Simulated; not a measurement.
`C=COCc1ccccc1` + H₂ → `C=COC` + `c1ccccc1`  (hydrogenolysis of a C–C bond)

Program: an electronic-structure code. Geometries: PBE0-D4/def2-TZVP. ΔE: electronic, gas phase. CCSD(T)/CBS is the MP2 limit (def2-TZVPP, def2-QZVPP) plus CCSD(T) − MP2 in def2-TZVPP, frozen cores. This one scheme is used for every species. Functionals use def2-TZVPP. B3LYP here is the variant with VWN-RPA as its local correlation; programs differ in this. One conformer a species, not always the lowest.

```tsv
level	ΔE (kJ/mol)	difference from CCSD(T)/CBS
PBE-D4	-53.1	2.9
r2SCAN-D4	-56.1	-0.1
PBE0-D4	-57.4	-1.4
B3LYP-D4	-57.1	-1.1
ωB97X-V	-58.2	-2.2
ωB97M-V	-58.1	-2.1
B2PLYP	-63.2	-7.2
PBE	-61.6	-5.6
r2SCAN	-59.6	-3.6
PBE0	-65.3	-9.3
B3LYP	-69.6	-13.6
HF/def2-TZVPP	-81.5	-25.5
MP2/def2-TZVPP	-50.1	5.9
SCS-MP2/def2-TZVPP	-55.2	0.8
CCSD/def2-TZVPP	-61.3	-5.3
CCSD(T)/def2-TZVPP	-55.5	0.5
HF/def2-QZVPP	-81.6	-25.6
MP2/def2-QZVPP	-50.4	5.6
SCS-MP2/def2-QZVPP	-55.6	0.4
HF/CBS(def2)	-81.6	-25.6
MP2/CBS(def2)	-50.5	5.5
CCSD/CBS(def2)	-61.8	-5.8
CCSD(T)/CBS	-56.0	0
```

Largest T1 diagnostic among the species: 0.012.

From PBE to PBE0 (25 % exact exchange), in def2-TZVPP and without D4, ΔE moves by −3.7 kJ/mol. In def2-TZVPP, CCSD(T) changes the Hartree–Fock value by +26.0 kJ/mol (the triples alone add +5.8 kJ/mol) and MP2 changes it by +31.4 kJ/mol. The D4 term adds +12.5 kJ/mol with B3LYP and +7.9 kJ/mol with PBE0; it sums over pairs of atoms, weighted by their polarisabilities, and B3LYP, whose exchange is more repulsive, gets the larger term.

CCSD(T)/CBS has its own doubt, a few kJ/mol and more with outer-core shells, so smaller differences from it don't rank the levels.

Wall times of runs on species here (2 to 20 atoms): CCSD(T)/def2-QZVPP single point, 0.15 s on 2 threads; CCSD(T)/def2-TZVPP single point (4 runs), 0.1 s to 3.4 min each on 2 to 6 threads, plus one NVIDIA H100 GPU for one of the runs. The processor was Arm Neoverse V1 (where recorded). Some hosts and some GPUs were shared, and the program was a development build.
